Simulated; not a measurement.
Q: The table gives one normalised radial function P(r) = r R(r) (large component) of Cn in [Rn] 5f14 6d10 7s2 (r in bohr). All-electron calculation, Dirac Kohn-Sham, HCTH/407, spin-unpolarised, spherical densities, finite nucleus; Fermi nuclear charge, rms radius 6.07 fm (estimated from 0.836 A^(1/3) + 0.57 fm). Program: a radial shooting solver on a logarithmic mesh with Libxc functionals.

r	P
0.001558	0.0612
0.002478	0.0678
0.003941	0.0656
0.006319	0.0457
0.01005	0.0012
0.01598	-0.0609
0.02562	-0.0959
0.04075	-0.0277
0.06481	0.1130
0.1039	0.0618
0.1653	-0.1725
0.2628	0.0403
0.4214	0.2020
0.6702	-0.3204
1.066	-0.0515
1.709	0.6680
2.718	0.6215
4.322	0.2362
6.929	0.0325

Which n and l does it have? It may be an empty orbital.

A: n = 7, l = 0: the number of nodes gives n - l - 1 = 6, the rise at small r points to l (this Dirac orbital starts outside the nucleus as r^gamma with gamma = sqrt((l + 1)^2 - (Z/c)^2) = 0.58; the j = 1/2 orbital of l + 1 starts with the same power, but with a smaller coefficient, and then steepens), and the extent must fit the shell. The curve is that of 7s1/2. 7s1/2: eigenvalue -9.400 eV, 6 radial nodes at r = 0.0101, 0.0447, 0.117, 0.252, 0.511, 1.10 bohr, <r> = 2.46 bohr, 90 % of the charge inside 3.64 bohr.

Time and hardware: the calculation behind this took 0.27 s on one thread (processor not recorded).
